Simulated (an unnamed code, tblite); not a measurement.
Cost and result up the ladder for C₁₂H₈ClI (relaxed from a model of dibenziodolium chloride, whose bonding it doesn't keep) (22 atoms). Total charge 0; singlet. Geometry: r2SCAN-D4/def2-SVP.

```xyz
22

Cl   -1.0310   -2.2262    1.3153
C    -3.3536   -0.1158   -1.1789
C    -2.4891    0.8839   -1.6332
C    -1.1723    0.9254   -1.1710
C    -0.6951   -0.0181   -0.2479
C    -1.5818   -1.0198    0.1859
C    -2.9019   -1.0732   -0.2688
I    -0.3774    1.4612    2.7225
C     1.0879    0.6085    1.4519
C     2.4243    0.6474    1.8612
C     3.4141    0.1088    1.0354
C     3.0688   -0.4602   -0.1927
C     1.7316   -0.4923   -0.5901
C     0.7142    0.0362    0.2232
H    -4.3875   -0.1558   -1.5336
H    -2.8398    1.6341   -2.3472
H    -0.4907    1.7089   -1.5153
H    -3.5602   -1.8660    0.0939
H     2.6901    1.0988    2.8199
H     4.4585    0.1383    1.3591
H     3.8406   -0.8819   -0.8425
H     1.4504   -0.9422   -1.5470
```

The unnamed code on 4 threads of Arm Neoverse V1 on a shared host; xTB runs through tblite. Times are rough, summed over both states, and most runs start from the orbitals of an earlier one. PBE0-D4/def2-TZVP serves as the yardstick here, not as an exact answer. The other state is a triplet.

In the def2 sets I takes a core potential; there is no spin–orbit coupling. The xTB rows come from tblite.

xTB has no spin-polarisation term.

```
                         level  functions  wall time  vertical triplet (eV)  difference from PBE0-D4/def2-TZVP (eV)
                      GFN1-xTB         82          –                   3.98                                   -0.02
                      GFN2-xTB         74          –                   4.09                                    0.09
PBE-D4/def2-TZVP (with forces)        507       59 s                   3.96                                   -0.04
             PBE0-D4/def2-TZVP        507    2.8 min                   4.00                                    0.00
```
